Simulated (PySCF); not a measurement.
Compound: C3H6CuNS2 (singlet state).
Bonds: Cu1–S2, Cu1–N11, S2–C3, S2–C4, N11–C12, C12–S13. Hydrogens: H5, H6, H7 on C3; H8, H9, H10 on C4.

The closed-shell ground state was solved at several levels (PySCF, density fitting, gas phase, non-relativistic). Isolated species at its PBE0-D3(BJ)/def2-SVP geometry, gas phase.

```json
{"level": "PBE0/pcSseg-1 (pcSseg-2 on Cu)", "basis functions": "219", "HOMO (eV)": "-5.69", "LUMO (eV)": "-0.77", "gap (eV)": "4.92", "dipole (D)": "11.95"}
{"level": "wB97X-D/def2-SVPD", "basis functions": "216", "HOMO (eV)": "-7.55", "LUMO (eV)": "0.62", "gap (eV)": "8.17", "dipole (D)": "12.21"}
{"level": "B3LYP/pcSseg-1 (pcSseg-2 on Cu)", "basis functions": "219", "HOMO (eV)": "-5.44", "LUMO (eV)": "-0.99", "gap (eV)": "4.45", "dipole (D)": "11.76"}
```

**Question.** What might PBE/pcSseg-1 (pcSseg-2 on Cu) (219 basis functions) give for the same quantities?

**Answer.** HOMO -4.65 eV, LUMO -1.68 eV, gap 2.97 eV, dipole 11.30 D.

**Question.** Over all these levels, which gives the widest orbital gap and which the narrowest?

**Answer.** wB97X-D/def2-SVPD (range-separated hybrid) has the widest, 8.17 eV, and PBE/pcSseg-1 (pcSseg-2 on Cu) (GGA) the narrowest, 2.97 eV. Functional and basis both differ between the two, so the spread mixes both effects.

**Question.** In the pcSseg-1 (pcSseg-2 on Cu) basis, how does the gap go with the fixed share of exact exchange?

**Answer.** PBE (0 %) 2.97 eV; B3LYP (20 %) 4.45 eV; PBE0 (25 %) 4.92 eV. Each rise in the share widens the gap here.

**Question.** How far do the dipole and the HOMO energy spread over the levels?

**Answer.** The dipole runs from 11.30 to 12.21 D (mean 11.81 D) and the HOMO from -7.55 to -4.65 eV.

Wall-clock times with 13 atoms in the input: B3LYP/pcSseg-1 Cu:pcSseg-2 NMR shielding, 82 s; PBE0/pcSseg-1 Cu:pcSseg-2 NMR shielding, 2.2 min; TDDFT wB97X-D/def2-SVPD, 2.4 min; PBE/pcSseg-1 Cu:pcSseg-2 NMR shielding, 2.8 min. They ran on one thread of AMD EPYC. This isn't a like-for-like benchmark. The hosts were shared, so the times are rough.
